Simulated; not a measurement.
Reactions of ClGeH2I (`[Cl][GeH2][I]`).

Isolated molecules relaxed with PBE0-D4/def2-TZVP; ΔE leaves out vibrations. CBS: MP2 limit from def2 TZ/QZ plus the TZ coupled-cluster correction, frozen cores. This one scheme is used for every species. Elements past krypton have def2 core potentials. For Br, Ge, I outer-core shells are correlated without core-valence functions, which leaves a few kJ/mol of doubt a bond. Scalar relativity is left out up to krypton. One conformer a species, not always the lowest. Close contacts that the SMILES don't draw, and that count in the energies: Br···B 2.29 Å in `[SiH3]BCBr`.

(1) Order these by ΔE at CCSD(T)/CBS, lowest first. (Best estimate.)
A. `[Cl][GeH2][I]` + CH₄ → `[CH3][GeH2][I]` + HCl
B. `[Cl][GeH2][I]` + `FCN[SiH2]Cl` → `Cl[SiH2][NH][GeH2][Cl]` + `FCI`
C. `[Cl][GeH2][I]` + `CBC` → `C[BH][GeH2][Cl]` + `CI`
D. `[Cl][GeH2][I]` + `[SiH3]BCBr` → `[SiH3][BH][GeH2][Cl]` + `BrCI`
E. `[Cl][GeH2][I]` + `O[SiH2]F` → `F[SiH2][O][GeH2][Cl]` + HI
F. `[Cl][GeH2][I]` + `FC(F)(F)[O][GeH3]` → `FC(F)(F)[O][GeH2][Cl]` + `[GeH3][I]`
G. `[Cl][GeH2][I]` + `C=C[SiH](F)Br` → `[F][GeH2][I]` + `C=C[SiH](Cl)Br`

Largest T1 diagnostic: 0.012, for `[SiH3][BH][GeH2][Cl]`.

Results:

(1) F (-2.7 kJ/mol), E (+33.8 kJ/mol), G (+57.7 kJ/mol), B (+65.8 kJ/mol), A (+76.4 kJ/mol), C (+130.2 kJ/mol), D (+165.9 kJ/mol).

Wall times of runs on species here: PBE0-D4/def2-TZVP vibrational analysis (19 runs), 1.5 s to 6.1 min each. They ran on 2 to 4 threads of various AMD EPYC, Arm Neoverse and Intel Xeon processors (where recorded), plus one NVIDIA H100 GPU for one of the runs. Some shared hosts and GPUs; development build.
